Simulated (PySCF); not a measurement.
C4H14OSi2. Atoms are numbered in the order given.

```xyz
21

C     -1.5457     1.9575    -0.5671
Si     0.0000     1.5950     0.4386
C      1.5457     1.9575    -0.5671
O      0.0000     0.0000     0.9141
Si     0.0000    -1.5950     0.4386
C     -1.5457    -1.9575    -0.5671
C      1.5457    -1.9575    -0.5671
H     -1.5525     1.3760    -1.5037
H     -2.4541     1.6974    -0.0003
H     -1.6040     3.0264    -0.8317
H      0.0000     2.4233     1.6791
H      2.4541     1.6974    -0.0003
H      1.6040     3.0264    -0.8317
H      1.5525     1.3760    -1.5037
H      0.0000    -2.4233     1.6791
H     -1.5525    -1.3760    -1.5037
H     -1.6040    -3.0264    -0.8317
H     -2.4541    -1.6974    -0.0003
H      2.4541    -1.6974    -0.0003
H      1.5525    -1.3760    -1.5037
H      1.6040    -3.0264    -0.8317
```
Charge 0, spin multiplicity 1.

Geometry optimised at B3LYP-D3(BJ)/def2-SVP. The values are those of a single conformer.

Method: HF/def2-SVP in PySCF.

Atomic charges (e):

```json
[
 {"atom": "C1", "meta-Löwdin": "-0.53", "Löwdin": "-0.26", "IAO": "-0.69"},
 {"atom": "Si2", "meta-Löwdin": "1.13", "Löwdin": "0.72", "IAO": "1.30"},
 {"atom": "C3", "meta-Löwdin": "-0.53", "Löwdin": "-0.26", "IAO": "-0.69"},
 {"atom": "O4", "meta-Löwdin": "-0.91", "Löwdin": "-0.45", "IAO": "-0.95"},
 {"atom": "Si5", "meta-Löwdin": "1.13", "Löwdin": "0.72", "IAO": "1.30"},
 {"atom": "C6", "meta-Löwdin": "-0.53", "Löwdin": "-0.26", "IAO": "-0.69"},
 {"atom": "C7", "meta-Löwdin": "-0.53", "Löwdin": "-0.26", "IAO": "-0.69"},
 {"atom": "H8", "meta-Löwdin": "0.09", "Löwdin": "0.02", "IAO": "0.12"},
 {"atom": "H9", "meta-Löwdin": "0.09", "Löwdin": "0.03", "IAO": "0.13"},
 {"atom": "H10", "meta-Löwdin": "0.09", "Löwdin": "0.03", "IAO": "0.13"},
 {"atom": "H11", "meta-Löwdin": "-0.18", "Löwdin": "-0.14", "IAO": "-0.21"},
 {"atom": "H12", "meta-Löwdin": "0.09", "Löwdin": "0.03", "IAO": "0.13"},
 {"atom": "H13", "meta-Löwdin": "0.09", "Löwdin": "0.03", "IAO": "0.13"},
 {"atom": "H14", "meta-Löwdin": "0.09", "Löwdin": "0.02", "IAO": "0.12"},
 {"atom": "H15", "meta-Löwdin": "-0.18", "Löwdin": "-0.14", "IAO": "-0.21"},
 {"atom": "H16", "meta-Löwdin": "0.09", "Löwdin": "0.02", "IAO": "0.12"},
 {"atom": "H17", "meta-Löwdin": "0.09", "Löwdin": "0.03", "IAO": "0.13"},
 {"atom": "H18", "meta-Löwdin": "0.09", "Löwdin": "0.03", "IAO": "0.13"},
 {"atom": "H19", "meta-Löwdin": "0.09", "Löwdin": "0.03", "IAO": "0.13"},
 {"atom": "H20", "meta-Löwdin": "0.09", "Löwdin": "0.02", "IAO": "0.12"},
 {"atom": "H21", "meta-Löwdin": "0.09", "Löwdin": "0.03", "IAO": "0.13"}
]
```

Task: Give the Mayer and Wiberg (Löwdin basis) orders of the bonds. (An estimate is asked for; the answer gives what the named calculation found.)

Result: 
| bond | Mayer | Wiberg |
|---|---|---|
| C1–Si2 | 0.96 | 0.99 |
| Si2–C3 | 0.96 | 0.99 |
| Si2–O4 | 0.88 | 1.17 |
| O4–Si5 | 0.88 | 1.17 |
| Si5–C6 | 0.96 | 0.99 |
| Si5–C7 | 0.96 | 0.99 |
| C1–H8 | 0.97 | 0.97 |
| C1–H9 | 0.97 | 0.97 |
| C1–H10 | 0.97 | 0.97 |
| Si2–H11 | 0.94 | 0.94 |
| C3–H12 | 0.97 | 0.97 |
| C3–H13 | 0.97 | 0.97 |
| C3–H14 | 0.97 | 0.97 |
| Si5–H15 | 0.94 | 0.94 |
| C6–H16 | 0.97 | 0.97 |
| C6–H17 | 0.97 | 0.97 |
| C6–H18 | 0.97 | 0.97 |
| C7–H19 | 0.97 | 0.97 |
| C7–H20 | 0.97 | 0.97 |
| C7–H21 | 0.97 | 0.97 |
